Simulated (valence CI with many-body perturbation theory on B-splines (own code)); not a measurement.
**Which ion has this spectrum?**

A relativistic CI+MBPT calculation for an atom or ion with 8 electrons gives these levels (Ry):

```tsv
J	Parity	E	g
2	even	0.0	1.25
0	even	8.3	
1	even	700.7	1.43
2	even	701.5	1.07
2	odd	754.5	1.41
1	odd	766.0	1.10
2	odd	1321.0	1.43
1	odd	1322.2	1.08
2	even	1337.4	1.10
1	even	1337.5	1.41
0	even	1410.6	
0	odd	1458.8	
1	odd	1461.9	1.20
0	even	1525.7
```

The energies are calculated, and their last digits are not significant.

Problem. Which is it?
A. Ds102+
B. Bh99+
C. Mt101+
D. Hs100+

Solution. C. Mt101+, ground level (2s^2 2p1/2^2 2p3/2^2) J=2.

Run time: the calculation behind this needed 5 min of wall time on one thread of Intel Xeon at 2.3 GHz. The host was shared with other jobs.
